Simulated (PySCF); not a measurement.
The vertical singlet excitations below were computed for one of the candidates. Level of theory: TDDFT PBE0/def2-SVPD, vertical, gas phase, core orbitals frozen in the response in PySCF. Geometries: GFN2-xTB, one conformer each.

```json
{"state": "S1", "E (eV)": "5.50", "f": "0.029"}
{"state": "S2", "E (eV)": "5.98", "f": "0.0045"}
{"state": "S3", "E (eV)": "6.19", "f": "0.039"}
{"state": "S4", "E (eV)": "6.24", "f": "0.0000"}
{"state": "S5", "E (eV)": "6.52", "f": "0.0000"}
{"state": "S6", "E (eV)": "6.89", "f": "0.0043"}
```

Question: Which structure fits?
A. `OCc1ccc(O)cc1`
B. `C([C@H]1CC(=O)O1)(F)(F)F`
C. `c12c(C2(F)F)cccc1`
D. `CO[C@@H]1C[C@@H]1C#CC=O`

Answer: C. Its S1 lies at 5.50 eV; the nearest of the others has S1 at 5.07 eV. S1 is HOMO→LUMO (70%), HOMO-1→LUMO+1 (30%). Löwdin shares by element: HOMO carbon 75% or more (atoms not listed hold the other 25%); LUMO carbon 68% or more (atoms not listed hold the other 32%). At the same level the other candidates give, for their lowest levels:
- `OCc1ccc(O)cc1`: 5.07 eV (f 0.030); 5.77 eV (f 0.113); 5.82 eV (f 0.002); 6.10 eV (f 0.002); 6.61 eV (f 0.023); T1 4.00 eV; HOMO -6.36, LUMO -0.24 eV
- `O=C1C[C@H](C(F)(F)F)O1`: 6.03 eV (f 0.001); 7.99 eV (f 0.033); 8.15 eV (f 0.050); 8.71 eV (f 0.018); 8.74 eV (f 0.022); T1 5.48 eV; HOMO -8.90, LUMO -0.54 eV
- `CO[C@@H]1C[C@@H]1C#CC=O`: 3.82 eV (f 0.000); 4.65 eV (f 0.005); 4.89 eV (f 0.278); 5.95 eV (f 0.041); 6.22 eV (f 0.002); T1 3.22 eV; HOMO -7.45, LUMO -1.79 eV
Triplets come from the Tamm–Dancoff approximation.

Cost: 4 timed runs behind this (TDDFT PBE0/def2-SVPD; inputs of 12 to 17 atoms) took 33 s to 1.8 min of wall time each, on one thread of various Arm Neoverse and Intel Xeon processors (where recorded). Some hosts were shared with other jobs.
